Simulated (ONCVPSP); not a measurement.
**Logarithmic derivatives: protactinium, ONCV**

| Quantity | Value |
| --- | --- |
| Element | Pa |
| Generator | ONCVPSP 4.0.1 |
| Type | optimised norm-conserving Vanderbilt (ONCV) |
| Functional | PBE |
| Relativity | scalar-relativistic |
| Frozen core | [Xe] 4f14 5d10 |
| Valence charge | 13 |
| Reference configuration | 5f2 6s2 6p6 6d1 7s2 |
| Partial waves | 6s+7s: rc 2.20 bohr, ncon 3, nbas 7, qcut 4.2 1/bohr, 2 projectors; 6p: rc 2.55 bohr, ncon 5, nbas 8, qcut 5.1 1/bohr, 2 projectors, debl 0.6 Ha; 6d: rc 3.95 bohr, ncon 5, nbas 10, qcut 3.8 1/bohr, 2 projectors, debl 1.4 Ha; 5f: rc 1.40 bohr, ncon 4, nbas 9, qcut 8.4 1/bohr, 2 projectors, debl 3 Ha |
| Local potential | polynomial inside 0.95 bohr (lpopt 5, dvloc0 -1 Ha) |
| Core correction | Teter function, fcfact 5.25, rcfact 1.2 |

In the p channel the program set the typed energies aside and used -0.823, 0.250 Ha.

The phase is arctan(r·R′/R) of the radial function R(r), unwrapped; energies in Ha, scanned from -3 to 5 Ha. A pole is an energy at which the radial function vanishes at the test radius. The pseudo phase is shifted by a multiple of π to meet the all-electron one at the reference energy, and phase errors are pseudo minus all-electron; the curves can meet again beyond the range given. Levels narrower than the energy grid can be missing from the lists of poles. Where the grid stepped over a known ghost or core level, its pole and its step of π were put in at the level’s energy.

**Question.** For each channel, where are the poles, and over which energies does the pseudopotential scatter like the atom?

**Answer.**

```csv
channel,radius (bohr),reference energy (Ha),"poles, all-electron","poles, pseudo",unbroken range about the reference energy with phases within 0.05 rad,phase error 1 Ha above the reference energy (rad)
s,2.23,-0.15,"-1.28, 4.54","-1.28, 2.23",below 1.0,-0.026
p,2.59,-0.82,"-0.46, 3.74","-0.46, 3.63",below 4.7,+0.000
d,4.01,-0.09,"0.07, 1.56, 3.93","-1.67, 0.07, 1.56, 3.81",-1.7 to 2.4,-0.000
f,1.42,-0.09,2.00,2.00,the whole range,+0.000
```

Note: ghosts flagged at negative energy: s at -409.0 eV, p at -224.4 eV, d at -45.4 eV; GHOST(+) flagged for s at 59.7 eV. A true bound ghost makes a file unfit for plane-wave use.

Phases in the f channel:

```csv
E (Ha),all-electron,pseudo
-2.98,1.090,1.090
-2.54,1.008,1.009
-2.10,0.883,0.884
-1.66,0.673,0.674
-1.22,0.296,0.297
-0.78,-0.283,-0.283
-0.34,-0.809,-0.809
0.10,-1.121,-1.121
0.54,-1.300,-1.300
0.98,-1.413,-1.413
1.42,-1.492,-1.492
1.86,-1.553,-1.553
2.30,-1.605,-1.605
2.74,-1.652,-1.652
3.18,-1.698,-1.698
3.62,-1.747,-1.747
4.06,-1.803,-1.803
4.50,-1.873,-1.872
4.94,-1.968,-1.965
```

Timing: the ONCVPSP run behind this took 6.4 s of wall time on one thread (processor not recorded).
